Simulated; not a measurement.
Values are calculated unless marked as measured or tabulated.
Kinetic energies: the exact non-interacting value of the Kohn-Sham orbitals and orbital-free approximations, in hartree. Species: He [He]; Se+ [Ar] 3d10 4s2 4p3; Te+ [Kr] 4d10 5s2 5p3. Code: a radial shooting solver on a logarithmic mesh with Libxc functionals. Model: non-relativistic Kohn-Sham, LDA (Slater exchange, Perdew-Wang correlation), spin-polarised, spherical densities, point nucleus. Every spin shell is full or empty, so the densities are truly spherical. Functionals are evaluated on that one density, not self-consistently.

| functional | He | Se+ | Te+ |
|---|---|---|---|
| exact | 2.76739 | 2395.63 | 6604.75 |
| Thomas-Fermi | 2.4555 | 2251.4 | 6258.9 |
| TF + vW | 5.2229 | 3382.7 | 8965.9 |
| TF + vW/9 | 2.7630 | 2377.1 | 6559.7 |
| TF + vW/5 | 3.0089 | 2477.7 | 6800.3 |
| LC94 | 2.7543 | 2395.4 | 6608.8 |
| Perdew 92 | 2.7636 | 2377.4 | 6560.3 |
| Pearson | 2.6311 | 2368.4 | 6544.5 |
| LKT | 4.3949 | 2928.1 | 7850.9 |
| PG1 | 4.1822 | 2816.5 | 7582.8 |
| DePristo-Kress | 2.7570 | 2392.8 | 6597.7 |
| Ernzerhof | 2.8527 | 2385.6 | 6577.6 |

Time and hardware: 3 timed runs behind this needed 0.08 to 0.24 s of wall time each, on one thread (processor not recorded).
